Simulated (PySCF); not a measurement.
bis(trichlorosilyl)methane (CH₂Cl₆Si₂), SMILES C([Si](Cl)(Cl)Cl)[Si](Cl)(Cl)Cl. Atoms are numbered in the order given.

```xyz
11

Cl    -0.6052     3.1096     1.4327
Si     0.0017     1.5991     0.1863
Cl     1.8862     2.0280    -0.4820
Cl    -1.2768     1.5240    -1.4090
C      0.0000     0.0000     1.1319
Si    -0.0017    -1.5991     0.1863
Cl    -1.8862    -2.0280    -0.4820
Cl     1.2768    -1.5240    -1.4090
Cl     0.6052    -3.1096     1.4327
H      0.8885     0.0092     1.7865
H     -0.8885    -0.0092     1.7865
```

The structure is a stationary point at PBE0-D3(BJ)/def2-SVP. The isomer is the one that the SMILES or the coordinates give; other isomers of the formula were not compared. The values are those of a single conformer.

Level of theory: PySCF with ωB97X/def2-SVP.

ESP charges are fitted to the potential on shells at 1.4 to 2.0 van der Waals radii. Atomic charges (e):

```
atom  Löwdin    IAO  Mulliken  meta-Löwdin  ESP fit
----  ------  -----  --------  -----------  -------
Cl1    -0.03  -0.29     -0.21        -0.25    -0.08
Si2     0.22   1.10      0.74         0.94     0.14
Cl3    -0.02  -0.28     -0.20        -0.25    -0.05
Cl4    -0.02  -0.28     -0.20        -0.25    -0.05
C5     -0.42  -0.88     -0.50        -0.69    -0.29
Si6     0.22   1.10      0.74         0.94     0.14
Cl7    -0.02  -0.28     -0.20        -0.25    -0.05
Cl8    -0.02  -0.28     -0.20        -0.25    -0.05
Cl9    -0.03  -0.29     -0.21        -0.25    -0.08
H10     0.07   0.19      0.12         0.15     0.18
H11     0.07   0.19      0.12         0.15     0.18
```

### Question
Give the Mayer and Wiberg (Löwdin basis) orders of the bonds. (The exact figures need the calculation; the answer reports its results.)

### Answer

```json
[
 {"bond": "Cl1–Si2", "Mayer": "1.14", "Wiberg": "1.34"},
 {"bond": "Si2–Cl3", "Mayer": "1.15", "Wiberg": "1.35"},
 {"bond": "Si2–Cl4", "Mayer": "1.13", "Wiberg": "1.35"},
 {"bond": "Si2–C5", "Mayer": "0.96", "Wiberg": "1.01"},
 {"bond": "C5–Si6", "Mayer": "0.96", "Wiberg": "1.01"},
 {"bond": "Si6–Cl7", "Mayer": "1.15", "Wiberg": "1.35"},
 {"bond": "Si6–Cl8", "Mayer": "1.13", "Wiberg": "1.35"},
 {"bond": "Si6–Cl9", "Mayer": "1.14", "Wiberg": "1.34"},
 {"bond": "C5–H10", "Mayer": "0.91", "Wiberg": "0.93"},
 {"bond": "C5–H11", "Mayer": "0.91", "Wiberg": "0.93"}
]
```
